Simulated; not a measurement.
Reactions of `NBCN`.

Program: an electronic-structure code. Geometries: PBE0-D4/def2-TZVP. ΔE: electronic, gas phase. CBS: MP2 limit from def2 TZ/QZ plus the TZ coupled-cluster correction, frozen cores. This one scheme is used for every species, atoms too. Functionals use def2-TZVPP. Open shells (•) are unrestricted, without spin–orbit coupling. Spin–orbit coupling would lower the free atoms: a little for B, C. def2 core potentials past Kr. Bonds to Br, Te are less sure, by a few kJ/mol each and by 10 to 20 or more in all where they break to atoms, as the def2 sets lack core-valence functions. Scalar relativity is left out up to krypton. One conformer a species, not always the lowest.

```json
{"reaction": "`NBCN` + `CC` → `CCBCN` + NH₃", "MP2/CBS(def2) (eV)": "1.36", "CCSD/CBS(def2) (eV)": "1.36", "PBE0-D4 (eV)": "1.37", "r2SCAN-D4 (eV)": "1.38"}
{"reaction": "`NBCN` + H–F → `NBCF` + NH₃", "MP2/CBS(def2) (eV)": "0.04", "CCSD/CBS(def2) (eV)": "-0.04", "PBE0-D4 (eV)": "-0.07", "r2SCAN-D4 (eV)": "-0.16"}
{"reaction": "`NBCN` + HBr → `NCBBr` + NH₃", "MP2/CBS(def2) (eV)": "0.30", "CCSD/CBS(def2) (eV)": "0.37", "PBE0-D4 (eV)": "0.38", "r2SCAN-D4 (eV)": "0.37"}
{"reaction": "`NBCN` → B• + C• + 7 H• + 2 N•", "MP2/CBS(def2) (eV)": "42.34", "CCSD/CBS(def2) (eV)": "41.35", "PBE0-D4 (eV)": "42.18", "r2SCAN-D4 (eV)": "41.93"}
{"reaction": "`NBCN` → `NBN` + `[CH2]` (triplet)", "MP2/CBS(def2) (eV)": "3.12", "CCSD/CBS(def2) (eV)": "2.93", "PBE0-D4 (eV)": "3.03", "r2SCAN-D4 (eV)": "2.79"}
{"reaction": "`NBCN` + CH₃NH₂ → `CNBCN` + NH₃", "MP2/CBS(def2) (eV)": "-0.14", "CCSD/CBS(def2) (eV)": "-0.12", "PBE0-D4 (eV)": "-0.11", "r2SCAN-D4 (eV)": "-0.11"}
{"reaction": "`NBCN` + `[SiH3][SiH3]` → `NB[SiH2][SiH3]` + CH₃NH₂", "MP2/CBS(def2) (eV)": "0.04", "CCSD/CBS(def2) (eV)": "0.03", "PBE0-D4 (eV)": "-0.04", "r2SCAN-D4 (eV)": "-0.01"}
{"reaction": "`NBCN` + H₂O → `NCBO` + NH₃", "MP2/CBS(def2) (eV)": "-0.23", "CCSD/CBS(def2) (eV)": "-0.23", "PBE0-D4 (eV)": "-0.25", "r2SCAN-D4 (eV)": "-0.29"}
{"reaction": "`NBCN` + H₂Te → `NCB[TeH]` + NH₃", "MP2/CBS(def2) (eV)": "0.49", "CCSD/CBS(def2) (eV)": "0.60", "PBE0-D4 (eV)": "0.61", "r2SCAN-D4 (eV)": "0.62"}
{"reaction": "`NBCN` + `PS` → `NBPS` + CH₃NH₂", "MP2/CBS(def2) (eV)": "-0.17", "CCSD/CBS(def2) (eV)": "-0.13", "PBE0-D4 (eV)": "-0.17", "r2SCAN-D4 (eV)": "-0.16"}
```

Problem. Give the CCSD(T)/CBS values in the same order. (Estimate.)

Solution. Computed: 1.35, -0.03, 0.35, 41.90, 3.05, -0.13, 0.01, -0.24, 0.56, -0.15 eV.

Largest T1 diagnostic: 0.014, for `NB[SiH2][SiH3]`.

Wall-clock times of runs on species here (2 to 15 atoms): PBE0-D4/def2-TZVPP single point (20 runs), 0.15 to 3.9 s each on 2 to 4 threads; r2SCAN-D4/def2-TZVPP single point (20 runs), 0.45 to 6.5 s each on 2 to 4 threads; CCSD(T)/def2-TZVPP single point (20 runs), 0.25 s to 16 min each on 2 to 4 threads, plus one NVIDIA H100 GPU for one of the runs; PBE0-D4/def2-TZVP relaxation (20 runs), 0.76 to 77 s each on 2 to 4 threads; PBE0-D4/def2-TZVP vibrational analysis (14 runs), 0.8 s to 2.8 min each on 2 threads. They ran on various AMD EPYC, Arm Neoverse and Intel Xeon processors (where recorded). Some hosts and some GPUs were shared with other jobs. The program was a development build.
